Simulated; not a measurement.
Basis sets compared for (Me2Ga-mu-TeMe)2 (C₆H₁₈Ga₂Te₂). The state is a singlet with charge 0. Geometry PBE0-D4/def2-SVP. The program on 4 threads of Arm Neoverse V2 on a shared host; times are rough, and most runs start from earlier orbitals.

```xyz
28

Ga    0.029   -1.667    0.854
C    -0.977   -1.557    2.553
C     0.923   -3.259    0.100
Te   -1.551   -0.719   -1.157
C    -2.674    0.737   -0.012
Ga    0.707    0.757   -1.560
C     0.205    2.667   -1.654
C     1.763   -0.263   -2.882
Te    1.897    0.315    0.850
C     0.701    1.744    1.948
H    -0.339   -1.901    3.382
H    -1.307   -0.533    2.786
H    -1.867   -2.204    2.513
H     0.193   -4.069   -0.055
H     1.403   -3.043   -0.867
H     1.699   -3.625    0.791
H    -3.719    0.686   -0.341
H    -2.607    0.490    1.054
H    -2.271    1.738   -0.204
H     1.111    3.282   -1.779
H    -0.454    2.848   -2.518
H    -0.314    3.016   -0.748
H     1.901   -1.312   -2.578
H     1.260   -0.255   -3.862
H     2.760    0.190   -3.005
H     0.756    1.494    3.014
H     1.111    2.746    1.772
H    -0.339    1.698    1.603
```

In the def2 sets Te takes a core potential; there is no spin–orbit coupling.

Binding counts from free atoms (Ga doublet, C triplet, Te triplet, H doublet) in the same basis, without a counterpoise term.

```
           level  functions  energy (Eh)  HOMO (eV)  LUMO (eV)  binding per atom (eV)  wall time
 PBE-D4/def2-SVP        290   -4623.7463      -5.35      -1.33                   3.69      7.5 s
PBE0-D4/def2-SVP        290   -4623.9226      -6.41      -0.57                   3.66       15 s
```

**Question.** Estimate the rows for PBE-D4/def2-TZVP, PBE0-D4/def2-TZVP.

**Answer.** 
```
            level  functions  energy (Eh)  HOMO (eV)  LUMO (eV)  binding per atom (eV)  wall time
 PBE-D4/def2-TZVP        490   -4624.5335      -5.44      -1.59                   3.68       15 s
PBE0-D4/def2-TZVP        490   -4624.6971      -6.45      -0.83                   3.65       39 s
```
